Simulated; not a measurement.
Start from `C=[N][AlH][SiH3]` and change one element to get `C=NB[SiH3]`.

PBE0-D4/def2-TZVP geometries, multiplicity 1. Each molecule was computed in one conformer, which needn't be the lowest.

```
                                                                                  property  `C=[N][AlH][SiH3]`
                                          size of the dipole moment (B3LYP/def2-TZVPP) / D                1.67
                                                      HOMO–LUMO gap (PBE0/def2-TZVPP) / eV                5.67
                                                     HOMO energy (ωB97M-V/def2-TZVPP) / eV               -9.15
ideal-gas entropy at 298 K and 1 bar (rigid rotor, harmonic PBE0-D4/def2-TZVP) / J/(mol·K)                 358
                                                   HOMO–LUMO gap (ωB97M-V/def2-TZVPP) / eV                9.62
                                                       HOMO–LUMO gap (PBE/def2-TZVPP) / eV                3.47
```

(1) Give the same properties after the change, and the shifts. (Best estimate.)

Results:

(1) The program gave:
```
                                                                                  property  `C=NB[SiH3]`  shift
                                          size of the dipole moment (B3LYP/def2-TZVPP) / D          2.39   0.72
                                                      HOMO–LUMO gap (PBE0/def2-TZVPP) / eV          6.65   0.98
                                                     HOMO energy (ωB97M-V/def2-TZVPP) / eV         -9.76  -0.61
ideal-gas entropy at 298 K and 1 bar (rigid rotor, harmonic PBE0-D4/def2-TZVP) / J/(mol·K)           323    -35
                                                   HOMO–LUMO gap (ωB97M-V/def2-TZVPP) / eV         10.81   1.19
                                                       HOMO–LUMO gap (PBE/def2-TZVPP) / eV          4.53   1.06
```

With PBE0 the HOMO falls by 0.84 eV and the LUMO rises by 0.13 eV, so the gap widens by about 0.97 eV. PBE moves the HOMO by -0.99 eV and ωB97M-V by -0.61 eV. Dipoles are sizes alone; their direction can turn. Modes under 60 cm⁻¹, often nearly free rotors, make the harmonic entropy too high.

B3LYP here is the variant with VWN-RPA as its local correlation; programs differ in this.

Positive LUMOs are unbound, so they and the gaps depend on the basis.

Wall times of runs on species here (10 atoms): PBE0-D4/def2-TZVPP single point (2 runs), 2.9 to 4.7 s each; B97M-V/def2-TZVPP single point (2 runs), 9 to 13 s each; wB97M-V/def2-TZVPP single point (2 runs), 11 to 17 s each; PBE0-D4/def2-TZVP relaxation (2 runs), 80 s to 3.9 min each; PBE0-D4/def2-TZVP vibrational analysis (2 runs), 2.1 to 3.7 min each. They ran on 2 threads of Intel Xeon 6975P-C or Intel Xeon Platinum 8259CL. The hosts were shared, and the program was a development build.
